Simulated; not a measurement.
`[CH3][Al]([OH])[AlH2]` + `NC#C[SiH3]` → `[AlH2][NH]C#C[SiH3]` + `[CH3][AlH][OH]` at 298.15 K and 1 bar (cleavage of the Al–Al bond).

Gas-phase electronic energies from the program, PBE0-D4/def2-TZVP geometries. CCSD(T)/CBS adds triple-zeta CCSD(T) − MP2 to the extrapolated MP2 energy (def2 sets, frozen cores). Each species was taken in one conformer, which may not be the lowest.

| species | CCSD(T)/CBS energy (Eh) | H − E (kJ/mol) | S (J/(mol·K)) |
| --- | --- | --- | --- |
| `[CH3][Al]([OH])[AlH2]` | -600.90874 | 188.4 | 380.4 |
| `NC#C[SiH3]` | -422.82576 | 179.0 | 332.6 |
| `[AlH2][NH]C#C[SiH3]` | -665.46726 | 194.3 | 377.9 |
| `[CH3][AlH][OH]` | -358.31021 | 163.6 | 305.3 |

H − E and S are ideal-gas, rigid-rotor, harmonic terms from PBE0-D4/def2-TZVP, for one conformer and one mirror image of each species. 1 Eh = 2625.50 kJ/mol, R = 8.31446 J/(mol·K).

Question: By hand: ΔE, ΔH, ΔS and ΔG.

Answer: ΔE = (-665.46726) + (-358.31021) − (-600.90874) − (-422.82576) = -0.04297 Eh = -112.8 kJ/mol. Δ(H − E) = 194.3 + 163.6 − 188.4 − 179.0 = -9.5, so ΔH = -122.3 kJ/mol. ΔS = 377.9 + 305.3 − 380.4 − 332.6 = -29.8 J/(mol·K). ΔG = -122.3 − 298.15 × (-29.8)/1000 = -113.4 kJ/mol.

Question: By hand: the equilibrium constant, and the temperature at which ΔG would vanish if ΔH and ΔS stayed fixed.

Answer: log₁₀ K = −ΔG/(RT ln 10) = 19.9. ΔG = 0 at ΔH/ΔS = 4104 K, far beyond where these terms or the molecules hold.

ΔH outweighs TΔS. A doubt of 5 kJ/mol in ΔE shifts log₁₀ K by 0.9 here. Other conformers and mirror images would add mixing entropy, several J/(mol·K) or more a flexible species. Modes under 60 cm⁻¹, often nearly free rotors, make the harmonic entropy too high. These are equilibria of isolated gas molecules and say nothing of rates. Largest T1 diagnostic: 0.014 (customary marks: 0.02 for closed shells, 0.045 for open ones).

Wall-clock times of runs on species here (8 to 11 atoms): PBE0-D4/def2-TZVP relaxation (4 runs), 18 s to 3.6 min each; PBE0-D4/def2-TZVP vibrational analysis (4 runs), 98 s to 2.6 min each. They ran on 2 to 4 threads of Arm Neoverse V1 (where recorded). Some hosts were shared, so the times are rough. The program was a development build.
